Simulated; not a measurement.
Task: The lawrencium ion Lr3+, 100 electrons, occupied as [Rn] 5f14. Calculated with a radial shooting solver on a logarithmic mesh with Libxc functionals: Dirac Kohn-Sham, PBE, spin-unpolarised, spherical densities, point nucleus.

Spin-orbit splittings of the eigenvalues, e(l+1/2) - e(l-1/2), with zeta = 2 splitting/(2l+1) and mean radii in bohr:

shell  occ.  splitting (eV)  zeta (eV)  <r> j=l-1/2  <r> j=l+1/2
2p        6            6846       4564      0.03730      0.04918
3p        6            1624       1083       0.1149       0.1361
3d       10           303.4      121.4       0.1165       0.1225
4p        6           446.7      297.8       0.2619       0.3018
4d       10           77.58      31.03       0.2947       0.3059
4f       14               ?          ?       0.2873       0.2926
5p        6           118.6      79.06       0.5499       0.6331
5d       10           17.29      6.918       0.6870       0.7149
5f       14           2.667     0.7619       0.9692        1.001
6p        6           18.79      12.52        1.295        1.560

Estimate the 4f splitting.

Result: 21.93 eV (zeta = 6.265 eV).

The run behind this took 0.29 s (wall time) on one thread (processor not recorded).
